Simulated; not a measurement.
**Ligand exchange: HBr + C3H9N → NH3 + C3H7Br**

Species: HBr, singlet; C3H9N (isopropylamine) `CC(C)N`, singlet; NH3 (ammonia) `N`, singlet; C3H7Br (2-bromopropane) `CC(C)Br`, singlet. The partners trade Br for NH2: H–Br and C–NH2 bonds give way to H–NH2 and C–Br.

Shapes, held fixed at every level: PBE0-D4/def2-TZVP. Flexible molecules stand in one conformer, not always the lowest. Programs: an electronic-structure code. The zero-point and thermal change to 298 K, harmonic and unscaled (PBE0-D4/def2-TZVP), is +5.3 kJ/mol.

**What was measured.** Tabulated heats of formation (Active Thermochemical Tables, CRC Handbook of Chemistry and Physics): HBr -35.9 (ATcT); C3H9N -83.7 (CRC); NH3 -45.6 (ATcT); C3H7Br -99.4 (CRC) kJ/mol, which give ΔH(298 K) = -25.4 kJ/mol.

```json
{"level": "HF/def2-TZVPP", "kind": "Hartree–Fock", "ΔH (kJ/mol)": "-14.2", "computed − measured": "+11.2", "core time (all species)": "–"}
{"level": "B3LYP-D4/def2-TZVPP", "kind": "global hybrid", "ΔH (kJ/mol)": "-20.8", "computed − measured": "+4.7", "core time (all species)": "35 s"}
{"level": "PBE0-D4/def2-TZVPP", "kind": "global hybrid", "ΔH (kJ/mol)": "-19.0", "computed − measured": "+6.4", "core time (all species)": "23 s"}
{"level": "wB97M-V/def2-TZVPP", "kind": "range-separated hybrid", "ΔH (kJ/mol)": "-18.2", "computed − measured": "+7.2", "core time (all species)": "90 s"}
{"level": "B2PLYP/def2-TZVPP", "kind": "double hybrid", "ΔH (kJ/mol)": "-21.0", "computed − measured": "+4.4", "core time (all species)": "44 s"}
{"level": "CCSD(T)/def2-SVP", "kind": "coupled cluster or CI", "ΔH (kJ/mol)": "+3.9", "computed − measured": "+29.3", "core time (all species)": "44 s"}
{"level": "CCSD/def2-TZVPP", "kind": "coupled cluster or CI", "ΔH (kJ/mol)": "-17.3", "computed − measured": "+8.1", "core time (all species)": "–"}
{"level": "CCSD(T)/def2-TZVPP", "kind": "coupled cluster or CI", "ΔH (kJ/mol)": "-19.4", "computed − measured": "+6.0", "core time (all species)": "19 min"}
```

Nearest: B2PLYP/def2-TZVPP (+4.4); farthest: CCSD(T)/def2-SVP (+29.3). 6 of 8 levels lie within 10 kJ/mol. The heats of C3H7Br come from older tables and can be uncertain by 10 kJ/mol or more. The wrong sign comes from CCSD(T)/def2-SVP. Relativity is left out for Br. Outer-core shells of Br are correlated in most correlated rows, in sets that cover them unevenly. Core time is wall time times threads, on shared x86 and Arm servers, and rough.

Timing: 28 timed runs behind this (inputs of 2 to 13 atoms) needed 0.45 s to 3.1 min of wall time each (median 3.1 s), on 2 to 4 threads of various AMD EPYC and Arm Neoverse processors. For example: PBE0-D4/def2-TZVPP single point (4 runs), 0.46 to 3 s each; CCSD(T)/def2-SVP single point (4 runs), 0.45 to 7.5 s each; B3LYP-D4/def2-TZVPP single point (4 runs), 0.55 to 4.7 s each; wB97M-V/def2-TZVPP single point (4 runs), 1.5 to 12 s each; CCSD(T)/def2-TZVPP single point (4 runs), 0.89 s to 3.1 min each; PBE0-D4/def2-TZVP vibrational analysis (4 runs), 3.5 s to 2.5 min each. This isn't a like-for-like benchmark. The hosts were shared, and the program was a development build.
